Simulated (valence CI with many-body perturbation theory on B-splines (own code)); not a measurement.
E1 transitions of Ts CIII

Calculated by configuration interaction combined with many-body perturbation theory (CI+MBPT): five valence electrons over a frozen Dirac-Fock core [Ne], a basis of 11 s, 11 p, 10 d, 8 f, 5 g, 2 h functions for each j, with the one-electron correlation potential Σ1 (screened to all orders), the two-electron term Σ2, the three-electron term Σ3, Breit, model QED; selected single and double excitations, second order for the rest, scaled by the run's own slope (own B-spline code, finite nucleus).

The last digits are not significant, and no measured levels were compared; by estimate large intervals hold to a few tenths of a per cent, small ones and those within an open d or f shell to about a per cent. Among the levels kept, up to 4300 cm⁻¹ of a level comes from second order outside the variational space, and about a tenth of that is noise between levels of different J, which matters for small intervals. The start configuration was taken from a lighter ion of the sequence.

Lines 151 to 200 of 531 in falling wavelength, among levels below 9511.5 eV, chosen from the strongest by gf and those to the six lowest levels. Wavelengths and rates use the calculated energies. Electric multipoles are in the length gauge with retardation, E1 and E2 with the static RPA response of the core. Weak lines are less certain than strong ones. Lines between different terms over intervals too small for the method are left out, as are lines whose strength nearly cancels. The highest levels of a list are the least certain.

Levels are named by their leading jj configuration (3d3/2^4 stands for four electrons in 3d with j = 3/2), which in mixed levels can hold well under half, so a name can repeat and another be missing. Letters in brackets count levels of one name in rising energy.

| λ vac (Å) | Upper | Lower | A (s⁻¹) | S (a.u.) with core polarisation | S without |
| --- | --- | --- | --- | --- | --- |
| 2.983 | (3s 3p1/2 3p3/2^2 3d3/2) J=5/2 [a] | (3s^2 3p1/2 3p3/2 3d3/2) J=3/2 [a] | 3.06e+13 | 2.41e-03 | 2.43e-03 |
| 2.983 | (3s 3p1/2 3p3/2^2 3d3/2) J=5/2 [c] | (3s^2 3p1/2 3p3/2 3d3/2) J=3/2 [b] | 1.63e+13 | 1.28e-03 | 1.30e-03 |
| 2.982 | (3s 3p1/2 3p3/2^2 3d5/2) J=7/2 [a] | (3s^2 3p1/2 3p3/2 3d5/2) J=7/2 [a] | 4.25e+13 | 4.45e-03 | 4.49e-03 |
| 2.980 | (3p1/2^2 3p3/2^2 3d3/2) J=7/2 | (3s^2 3p1/2 3d3/2^2) J=5/2 | 1.65e+13 | 1.72e-03 | 1.74e-03 |
| 2.979 | (3p1/2^2 3p3/2^2 3d5/2) J=7/2 | (3s 3p1/2^2 3p3/2 3d5/2) J=5/2 [b] | 2.37e+13 | 2.47e-03 | 2.50e-03 |
| 2.978 | (3s 3p1/2 3p3/2^2 3d3/2) J=3/2 [e] | (3s^2 3p1/2 3p3/2 3d3/2) J=1/2 [b] | 4.33e+13 | 2.26e-03 | 2.28e-03 |
| 2.978 | (3s 3p1/2 3p3/2 3d3/2 3d5/2) J=5/2 [b] | (3s 3p1/2^2 3p3/2 3d5/2) J=5/2 [b] | 1.45e+13 | 1.13e-03 | 1.14e-03 |
| 2.976 | (3s 3p1/2 3p3/2^2 3d3/2) J=5/2 [a] | (3s^2 3p1/2 3p3/2 3d3/2) J=5/2 [a] | 1.55e+13 | 1.21e-03 | 1.22e-03 |
| 2.975 | (3s 3p1/2 3p3/2^2 3d3/2) J=3/2 [a] | (3s 3p1/2^2 3p3/2^2) J=3/2 | 2.97e+13 | 1.55e-03 | 1.56e-03 |
| 2.972 | (3s 3p1/2^2 3p3/2 3d3/2) J=5/2 [a] | (3s^2 3p1/2^2 3d3/2) J=3/2 | 9.47e+11 | 7.36e-05 | 7.44e-05 |
| 2.972 | (3s 3p1/2 3p3/2^2 3d5/2) J=11/2 | (3s^2 3p1/2 3p3/2 3d5/2) J=9/2 | 4.80e+13 | 7.46e-03 | 7.53e-03 |
| 2.970 | (3s 3p1/2^2 3p3/2 3d3/2) J=3/2 [a] | (3s^2 3p1/2^2 3d3/2) J=3/2 | 7.96e+12 | 4.12e-04 | 4.15e-04 |
| 2.970 | (3s 3p1/2 3p3/2^2 3d5/2) J=1/2 [a] | (3s^2 3p1/2 3p3/2 3d5/2) J=3/2 [a] | 6.59e+13 | 1.70e-03 | 1.72e-03 |
| 2.970 | (3s 3p1/2 3p3/2^3) J=3/2 [a] | (3s^2 3p1/2 3p3/2^2) J=5/2 | 1.94e+12 | 1.00e-04 | 1.02e-04 |
| 2.969 | (3s 3p1/2^2 3p3/2 3d5/2) J=5/2 [a] | (3s^2 3p1/2^2 3d5/2) J=5/2 | 2.63e+13 | 2.04e-03 | 2.05e-03 |
| 2.969 | (3s 3p1/2 3p3/2^2 3d5/2) J=9/2 [b] | (3s^2 3p1/2 3p3/2 3d5/2) J=9/2 | 3.57e+13 | 4.60e-03 | 4.65e-03 |
| 2.966 | (3s 3p1/2^2 3p3/2^2) J=5/2 | (3s^2 3p1/2^2 3p3/2) J=3/2 | 3.69e+13 | 2.85e-03 | 2.88e-03 |
| 2.965 | (3s 3p1/2^2 3p3/2 3d3/2) J=1/2 [a] | (3s^2 3p1/2^2 3d3/2) J=3/2 | 1.12e+12 | 2.89e-05 | 2.92e-05 |
| 2.965 | (3s 3p1/2 3p3/2^2 3d5/2) J=7/2 [b] | (3s^2 3p1/2 3p3/2 3d5/2) J=5/2 [b] | 1.70e+13 | 1.75e-03 | 1.77e-03 |
| 2.965 | (3s 3p1/2 3p3/2 3d3/2^2) J=5/2 [a] | (3s 3p1/2^2 3p3/2 3d3/2) J=3/2 [b] | 1.59e+13 | 1.22e-03 | 1.24e-03 |
| 2.963 | (3s 3p1/2 3p3/2^2 3d3/2) J=7/2 [c] | (3s^2 3p1/2 3p3/2 3d3/2) J=5/2 [b] | 8.88e+13 | 9.12e-03 | 9.22e-03 |
| 2.962 | (3s 3p1/2 3p3/2^2 3d3/2) J=7/2 [a] | (3s^2 3p1/2 3p3/2 3d3/2) J=5/2 [a] | 8.06e+13 | 8.27e-03 | 8.35e-03 |
| 2.962 | (3p1/2^2 3p3/2^2 3d5/2) J=7/2 | (3s 3p1/2^2 3p3/2 3d5/2) J=7/2 [b] | 1.71e+13 | 1.75e-03 | 1.77e-03 |
| 2.961 | (3s 3p1/2 3p3/2^2 3d3/2) J=5/2 [a] | (3s 3p1/2^2 3p3/2^2) J=3/2 | 1.77e+13 | 1.36e-03 | 1.37e-03 |
| 2.961 | (3p1/2^2 3p3/2^2 3d5/2) J=9/2 | (3s 3p1/2^2 3p3/2 3d5/2) J=7/2 [b] | 8.22e+13 | 1.05e-02 | 1.06e-02 |
| 2.960 | (3s 3p1/2 3p3/2^2 3d5/2) J=9/2 [c] | (3s^2 3p1/2 3p3/2 3d5/2) J=7/2 [b] | 5.73e+13 | 7.34e-03 | 7.41e-03 |
| 2.960 | (3s 3p1/2 3p3/2^2 3d3/2) J=9/2 | (3s^2 3p1/2 3p3/2 3d3/2) J=7/2 | 8.04e+13 | 1.03e-02 | 1.04e-02 |
| 2.959 | (3s 3p1/2^2 3p3/2 3d5/2) J=7/2 [a] | (3s^2 3p1/2^2 3d5/2) J=5/2 | 2.51e+12 | 2.57e-04 | 2.59e-04 |
| 2.959 | (3s 3p1/2 3p3/2^3) J=3/2 [a] | (3s^2 3p1/2 3p3/2^2) J=3/2 | 1.12e+14 | 5.73e-03 | 5.78e-03 |
| 2.958 | (3s 3p1/2 3p3/2^2 3d5/2) J=3/2 [b] | (3s^2 3p1/2 3p3/2 3d5/2) J=5/2 [b] | 2.99e+13 | 1.53e-03 | 1.54e-03 |
| 2.957 | (3s 3p1/2 3p3/2 3d3/2^2) J=3/2 [f] | (3s^2 3p1/2 3d3/2^2) J=3/2 | 5.76e+13 | 2.94e-03 | 2.96e-03 |
| 2.955 | (3s 3p1/2 3p3/2^2 3d3/2) J=5/2 [e] | (3s^2 3p1/2 3p3/2 3d3/2) J=3/2 [b] | 4.81e+13 | 3.68e-03 | 3.72e-03 |
| 2.954 | (3s 3p1/2 3p3/2^2 3d5/2) J=5/2 [a] | (3s^2 3p1/2 3p3/2 3d5/2) J=3/2 [a] | 4.37e+13 | 3.34e-03 | 3.37e-03 |
| 2.954 | (3s 3p1/2 3p3/2 3d3/2^2) J=7/2 [a] | (3s 3p1/2^2 3p3/2 3d3/2) J=5/2 [b] | 1.46e+13 | 1.48e-03 | 1.50e-03 |
| 2.953 | (3s 3p1/2 3p3/2^2 3d5/2) J=7/2 [c] | (3s^2 3p1/2 3p3/2 3d5/2) J=5/2 [b] | 6.04e+13 | 6.14e-03 | 6.20e-03 |
| 2.953 | (3s 3p1/2 3p3/2^2 3d3/2) J=3/2 [b] | (3s^2 3p1/2 3p3/2 3d3/2) J=1/2 [a] | 3.38e+13 | 1.72e-03 | 1.73e-03 |
| 2.952 | (3s 3p1/2 3p3/2^2 3d3/2) J=3/2 [b] | (3s^2 3p1/2 3p3/2 3d3/2) J=3/2 [a] | 3.69e+13 | 1.88e-03 | 1.89e-03 |
| 2.952 | (3s 3p1/2^2 3p3/2 3d5/2) J=3/2 [a] | (3s^2 3p1/2^2 3d5/2) J=5/2 | 1.90e+13 | 9.65e-04 | 9.74e-04 |
| 2.952 | (3p1/2^2 3p3/2^2 3d3/2) J=1/2 | (3s 3p1/2^2 3p3/2 3d3/2) J=1/2 [b] | 8.84e+13 | 2.25e-03 | 2.27e-03 |
| 2.951 | (3s 3p1/2 3p3/2^2 3d5/2) J=3/2 [c] | (3s^2 3p1/2 3p3/2 3d5/2) J=1/2 | 6.74e+13 | 3.42e-03 | 3.45e-03 |
| 2.950 | (3s 3p1/2 3p3/2^2 3d5/2) J=3/2 [a] | (3s^2 3p1/2 3p3/2 3d5/2) J=5/2 [a] | 7.35e+13 | 3.73e-03 | 3.76e-03 |
| 2.950 | (3s 3p1/2 3p3/2^2 3d5/2) J=5/2 [c] | (3s^2 3p1/2 3p3/2 3d5/2) J=5/2 [b] | 5.92e+13 | 4.50e-03 | 4.55e-03 |
| 2.948 | (3s 3p1/2 3p3/2^2 3d5/2) J=5/2 [b] | (3s^2 3p1/2 3p3/2 3d5/2) J=5/2 [a] | 1.65e+13 | 1.25e-03 | 1.27e-03 |
| 2.948 | (3s 3p1/2 3p3/2^2 3d5/2) J=7/2 [b] | (3s^2 3p1/2 3p3/2 3d5/2) J=5/2 [a] | 5.88e+13 | 5.95e-03 | 6.01e-03 |
| 2.948 | (3s 3p1/2 3p3/2 3d3/2^2) J=3/2 [f] | (3s^2 3p1/2 3d3/2^2) J=1/2 | 4.39e+13 | 2.22e-03 | 2.24e-03 |
| 2.948 | (3s 3p1/2 3p3/2^2 3d3/2) J=1/2 [c] | (3s^2 3p1/2 3p3/2 3d3/2) J=3/2 [b] | 7.95e+13 | 2.01e-03 | 2.03e-03 |
| 2.947 | (3s 3p1/2 3p3/2^2 3d5/2) J=5/2 [e] | (3s^2 3p1/2 3p3/2 3d5/2) J=3/2 [b] | 6.99e+13 | 5.30e-03 | 5.35e-03 |
| 2.946 | (3p1/2^2 3p3/2^2 3d5/2) J=7/2 | (3s 3p1/2^2 3p3/2 3d5/2) J=7/2 [a] | 2.64e+13 | 2.66e-03 | 2.69e-03 |
| 2.946 | (3p1/2^2 3p3/2^2 3d3/2) J=7/2 | (3s 3p1/2^2 3p3/2 3d3/2) J=5/2 [b] | 1.20e+14 | 1.21e-02 | 1.23e-02 |
| 2.946 | (3s 3p1/2 3p3/2^2 3d5/2) J=5/2 [d] | (3s^2 3p1/2 3p3/2 3d5/2) J=7/2 [b] | 3.52e+13 | 2.67e-03 | 2.69e-03 |

The run behind this took 3.9 min of wall time on one thread of Intel Xeon Platinum 8259CL (Skylake/Cascade Lake). The host was shared with other jobs, which can slow a run.
